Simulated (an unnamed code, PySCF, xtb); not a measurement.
Pulling on the C5–H7 bond in C2H5Ga (SMILES C=[CH][GaH2]) (multiplicity 1 held, fragments rigid). Energies count from the point at 1.087 Å.
Geometry at that point (charge 0, multiplicity 1):
```xyz
8

Ga    -0.0872     0.1010     0.7331
H     -0.7654     1.5190     0.7893
H      0.2279    -0.7070     2.0423
C      0.3454    -0.6089    -1.0414
C      0.0737     0.0855    -2.1491
H      0.8153    -1.5827    -1.1577
H      0.3034    -0.2854    -3.1448
H     -0.3946     1.0646    -2.1111
```

```csv
level,energy at R = 3.479 Å (kcal/mol),cost
GFN2-xTB,121.18,-
R-HF/3-21G,200.42,-
U-HF/LANL2DZ,88.14,-
R-HF/cc-pVTZ,186.43,-
U-HF/cc-pVTZ,88.87,-
R-PBE/cc-pVTZ,131.95,×1
U-PBE/cc-pVTZ,109.24,-
R-BP86/LANL2DZ,134.75,-
R-r2SCAN/cc-pVTZ,140.20,×2
U-r2SCAN/cc-pVTZ,108.56,-
R-B3LYP/LANL2DZ,148.50,-
R-B3LYP/cc-pVTZ,143.92,×2
U-B3LYP/cc-pVTZ,112.05,-
R-wB97X-V/cc-pVTZ,167.69,×4
U-wB97X-V/cc-pVTZ,114.39,-
R-MP2/cc-pVTZ,143.84,-
U-MP2/cc-pVTZ,119.48,-
R-SCS-MP2/cc-pVTZ,139.01,-
U-SCS-MP2/cc-pVTZ,122.44,-
R-CCSD/cc-pVTZ,127.93,-
U-CCSD/cc-pVTZ,112.75,-
R-CCSD(T)/cc-pVTZ,100.25,×10
U-CCSD(T)/cc-pVTZ,113.03,-
"CASSCF(2,2)/cc-pVTZ",103.51,-
"SC-NEVPT2 on CASSCF(2,2)/cc-pVTZ",110.99,-
"FIC-NEVPT4(SD) on CASSCF(2,2)/cc-pVTZ",112.41,-
"FIC-MRCISD on CASSCF(2,2)/cc-pVTZ",112.21,-
"FIC-MRCISD+Q on CASSCF(2,2)/cc-pVTZ",112.65,-
```

The rows run from 88.14 (U-HF/LANL2DZ) to 200.42 kcal/mol (R-HF/3-21G). In cc-pVTZ the value moves R-HF 186.43, R-MP2 143.84, R-CCSD 127.93, R-CCSD(T) 100.25, a shift of -86.18 from R-HF to R-CCSD(T). At this length restricted coupled cluster fails, with R-CCSD too high and R-CCSD(T) too low beside U-CCSD(T) (113.03) and FIC-MRCISD+Q (112.65): that is a breakdown of the method on a closed-shell reference, not the bond's true energy. The 4 U-functionals in cc-pVTZ without D3 or D4 span 5.83, from U-r2SCAN to U-wB97X-V.

Restricted levels (R-, RO-) in cc, def2 and unpolarised 6-31G sets keep to the state of the molecule at rest. U- levels take the lowest unrestricted solution at each point, which mixes spins at long bonds. Active spaces are followed from a long bond inwards. Levels need not reach the same state.

Cores are frozen in the correlated methods. Filled d and f shells under p-block atoms count as core. Rows in 3-21G, LANL2DZ carry no dispersion term and start afresh at each structure; the Pople sets are all-electron and without relativity. LANL2DZ brings its own core potentials from Na on.

Doubts at one or more of the structures used: a restricted determinant that unrestricted orbitals would lower (R-HF/3-21G, R-HF/cc-pVTZ, R-PBE/cc-pVTZ, R-r2SCAN/cc-pVTZ, R-B3LYP/cc-pVTZ, R-wB97X-V/cc-pVTZ, R-MP2/cc-pVTZ, R-SCS-MP2/cc-pVTZ, R-CCSD/cc-pVTZ, R-CCSD(T)/cc-pVTZ); a spin-contaminated determinant (U-HF/LANL2DZ, U-HF/cc-pVTZ, U-PBE/cc-pVTZ, U-r2SCAN/cc-pVTZ, U-B3LYP/cc-pVTZ, U-wB97X-V/cc-pVTZ, U-MP2/cc-pVTZ, U-SCS-MP2/cc-pVTZ, U-CCSD/cc-pVTZ, U-CCSD(T)/cc-pVTZ); other coupled-cluster roots lie near (R-CCSD/cc-pVTZ, R-CCSD(T)/cc-pVTZ); T1 above 0.05 (R-CCSD/cc-pVTZ, R-CCSD(T)/cc-pVTZ).

Programs: unnamed code (Gaussian basis) for Hartree–Fock, density functionals and correlated methods; PySCF for 3-21G rows, LANL2DZ rows; xtb for the GFN methods.  The GFN methods have no spin term and hold the electronic entropy of 300 K.

Costs are rough ratios of core time to R-PBE/cc-pVTZ (about 3 s over the structures, on one shared machine); a dash marks a level with no comparable run of its own.

The unnamed code is a program for electronic structure.
